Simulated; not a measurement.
Correlation energies from several functionals, in hartree. Species: In3+ [Kr] 4d10; As [Ar] 3d10 4s2 4p3; No2+ [Rn] 5f14. All-electron calculation, non-relativistic Kohn-Sham, PBE, spin-polarised, spherical densities, point nucleus. Program: a radial shooting solver on a logarithmic mesh with Libxc functionals. Every spin shell is full or empty, so the densities are truly spherical. Functionals are evaluated on that one density, not self-consistently.

| functional | In3+ | As | No2+ |
|---|---|---|---|
| PW92 | -4.5284 | -2.9270 | -10.912 |
| VWN5 | -4.5485 | -2.9411 | -10.955 |
| Wigner | -2.4850 | -1.6709 | -5.4573 |
| Chachiyo | -4.4700 | -2.8820 | -10.803 |
| PBEsol | -2.8480 | -1.7847 | -7.3222 |
| LYP | -2.3859 | -1.5567 | -5.6083 |
| P86 | -2.8488 | -1.7725 | -7.3593 |
| AM05 | -4.2215 | -2.7020 | -10.341 |
| OP (B88) | -2.3332 | -1.4963 | -5.5386 |
| TPSS | -2.5231 | -1.5608 | -6.5795 |
| revTPSS | -2.5503 | -1.5859 | -6.6242 |
| SCAN | -2.4975 | -1.5690 | -6.6441 |
| r2SCAN | -2.5108 | -1.5802 | -6.6479 |
| B95 | -3.0798 | -1.8590 | -8.2393 |
| Tao-Mo | -2.4362 | -1.4861 | -6.4668 |

Cost: 3 timed runs behind this took 0.21 to 0.36 s of wall time each, on one thread (processor not recorded).
